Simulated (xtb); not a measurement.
xtb input (GFN2-xTB):

```bash
xtb mol.xyz --gfn 2 --sp --chrg -1 --uhf 0
```
mol.xyz:
```
5

F      0.09702274    -0.21372001    -0.65924507
F      1.90222738    -0.51284677     0.82747112
H      1.11828981    -0.37846213     0.19861246
F     -2.00182361     0.73223562    -0.15073984
H     -1.09512840     0.32744259    -0.35598838
```

Output:

```
           -------------------------------------------------
          |                Calculation Setup                |
           -------------------------------------------------

molecular fragmentation (1/2 indicates fragments):
12222
# atoms in fragment 1/2:     1     4
 fragment masses (1/2) :       19.00       40.01
CMA distance (Bohr)    :   1.959
constraining FC (au)   :  0.0500

           -------------------------------------------------
          |                 G F N 2 - x T B                 |
           -------------------------------------------------

        Reference                      10.1021/acs.jctc.8b01176
      * Hamiltonian:
        H0-scaling (s, p, d)           1.850000    2.230000    2.230000
        zeta-weighting                 0.500000
      * Dispersion:
        s8                             2.700000
        a1                             0.520000
        a2                             5.000000
        s9                             5.000000
      * Repulsion:
        kExp                           1.500000    1.000000
        rExp                           1.000000
      * Coulomb:
        alpha                          2.000000
        third order                    shell-resolved
        anisotropic                    true
        a3                             3.000000
        a5                             4.000000
        cn-shift                       1.200000
        cn-exp                         4.000000
        max-rad                        5.000000

          ...................................................
          :                      SETUP                      :
          :.................................................:
          :  # basis functions                  14          :
          :  # atomic orbitals                  14          :
          :  # shells                            8          :
          :  # electrons                        24          :
          :  max. iterations                   250          :
          :  Hamiltonian                  GFN2-xTB          :
          :  restarted?                      false          :
          :  GBSA solvation                  false          :
          :  PC potential                    false          :
          :  electronic temp.          300.0000000     K    :
          :  accuracy                    1.0000000          :
          :  -> integral cutoff          0.2500000E+02      :
          :  -> integral neglect         0.1000000E-07      :
          :  -> SCF convergence          0.1000000E-05 Eh   :
          :  -> wf. convergence          0.1000000E-03 e    :
          :  Broyden damping             0.4000000          :
          :  net charge                         -1          :
          :  unpaired electrons                  0          :
          ...................................................

 iter      E             dE          RMSdq      gap      omega  full diag
   1    -15.4848574 -0.154849E+02  0.384E+00   17.11       0.0  T
   2    -15.4864624 -0.160499E-02  0.224E+00   16.81       1.0  T
   3    -15.4869903 -0.527887E-03  0.257E-01   16.53       1.0  T
   4    -15.4870023 -0.120069E-04  0.411E-02   16.55       1.1  T
   5    -15.4870025 -0.222778E-06  0.126E-02   16.57       3.5  T
   6    -15.4870026 -0.519560E-07  0.142E-03   16.57      31.5  T
   7    -15.4870026 -0.939151E-09  0.642E-04   16.57      69.6  T
   8    -15.4870026 -0.205212E-09  0.957E-06   16.57    4675.0  T

   *** convergence criteria satisfied after 8 iterations ***

         #    Occupation            Energy/Eh            Energy/eV
      -------------------------------------------------------------
         1        2.0000           -0.5403316             -14.7032
       ...           ...                  ...                  ...
         6        2.0000           -0.2515622              -6.8454
         7        2.0000           -0.2515018              -6.8437
         8        2.0000           -0.2514938              -6.8435
         9        2.0000           -0.2514780              -6.8431
        10        2.0000           -0.2165534              -5.8927
        11        2.0000           -0.2139858              -5.8229
        12        2.0000           -0.2124821              -5.7819 (HOMO)
        13                          0.3963122              10.7842 (LUMO)
        14                          0.4477215              12.1831
      -------------------------------------------------------------
                  HL-Gap            0.6087943 Eh           16.5661 eV
             Fermi-level            0.0919151 Eh            2.5011 eV

 SCC (total)                   0 d,  0 h,  0 min,  0.002 sec
 SCC setup                      ...        0 min,  0.000 sec (  5.263%)
 Dispersion                     ...        0 min,  0.000 sec (  1.112%)
 classical contributions        ...        0 min,  0.000 sec (  0.799%)
 integral evaluation            ...        0 min,  0.000 sec ( 12.099%)
 iterations                     ...        0 min,  0.001 sec ( 51.247%)
 molecular gradient             ...        0 min,  0.000 sec ( 24.153%)
 printout                       ...        0 min,  0.000 sec (  4.831%)

         :::::::::::::::::::::::::::::::::::::::::::::::::::::
         ::                     SUMMARY                     ::
         :::::::::::::::::::::::::::::::::::::::::::::::::::::
         :: total energy             -15.469022126932 Eh    ::
         :: gradient norm              0.003060462822 Eh/a0 ::
         :: HOMO-LUMO gap             16.566135649839 eV    ::
         ::.................................................::
         :: SCC energy               -15.487002642978 Eh    ::
         :: -> isotropic ES            0.218781705588 Eh    ::
         :: -> anisotropic ES          0.001119392369 Eh    ::
         :: -> anisotropic XC         -0.002734333053 Eh    ::
         :: -> dispersion             -0.000760721192 Eh    ::
         :: repulsion energy           0.017980516046 Eh    ::
         :: add. restraining           0.000000000000 Eh    ::
         :: total charge              -1.000000000000 e     ::
         :::::::::::::::::::::::::::::::::::::::::::::::::::::

           -------------------------------------------------
          |                Property Printout                |
           -------------------------------------------------

    * Orbital Energies and Occupations

         #    Occupation            Energy/Eh            Energy/eV
      -------------------------------------------------------------
         1        2.0000           -0.5403316             -14.7032
         2        2.0000           -0.5396443             -14.6845
         3        2.0000           -0.4888865             -13.3033
         4        2.0000           -0.3117316              -8.4826
         5        2.0000           -0.2937666              -7.9938
         6        2.0000           -0.2515622              -6.8454
         7        2.0000           -0.2515018              -6.8437
         8        2.0000           -0.2514938              -6.8435
         9        2.0000           -0.2514780              -6.8431
        10        2.0000           -0.2165534              -5.8927
        11        2.0000           -0.2139858              -5.8229
        12        2.0000           -0.2124821              -5.7819 (HOMO)
        13                          0.3963122              10.7842 (LUMO)
        14                          0.4477215              12.1831
      -------------------------------------------------------------
                  HL-Gap            0.6087943 Eh           16.5661 eV
             Fermi-level            0.0919151 Eh            2.5011 eV

     #   Z          covCN         q      C6AA      α(0)
Note: The following floating-point exceptions are signalling: IEEE_DENORMAL
normal termination of xtb
     1   9 F        0.443    -0.693    18.035     4.987
     2   9 F        0.732    -0.568    15.839     4.700
     3   1 H        0.953     0.414     0.450     1.049
     4   9 F        0.732    -0.568    15.839     4.700
     5   1 H        0.953     0.414     0.450     1.049

 Mol. C6AA /au·bohr⁶  :        182.119529
 Mol. C8AA /au·bohr⁸  :       3021.765071
 Mol. α(0) /au        :         16.485307

Wiberg/Mayer (AO) data.
largest (>0.10) Wiberg bond orders for each atom

 ---------------------------------------------------------------------------
     #   Z sym  total        # sym  WBO       # sym  WBO       # sym  WBO
 ---------------------------------------------------------------------------
     1   9 F    0.566 --     5 H    0.217     3 H    0.217
     2   9 F    0.677 --     3 H    0.611
     3   1 H    0.828 --     2 F    0.611     1 F    0.217
     4   9 F    0.677 --     5 H    0.611
     5   1 H    0.828 --     4 F    0.611     1 F    0.217
 ---------------------------------------------------------------------------

Topologies differ in total number of bonds
Writing topology from bond orders to xtbtopo.mol

molecular dipole:
                 x           y           z       tot (Debye)
 q only:       -0.002       0.004       0.013
   full:        0.014      -0.032      -0.097       0.263
molecular quadrupole (traceless):
                xx          xy          yy          xz          yz          zz
 q only:      -10.052       5.769       5.701      -4.112       0.679       4.351
  q+dip:      -11.768       6.741       6.650      -4.813       0.810       5.118
   full:      -11.748       6.729       6.638      -4.805       0.810       5.111

           -------------------------------------------------
          | TOTAL ENERGY              -15.469022126932 Eh   |
          | GRADIENT NORM               0.003060462822 Eh/α |
          | HOMO-LUMO GAP              16.566135649839 eV   |
           -------------------------------------------------

------------------------------------------------------------------------
------------------------------------------------------------------------
 total:
 SCF:
```

It need not be the lowest isomer of its formula.
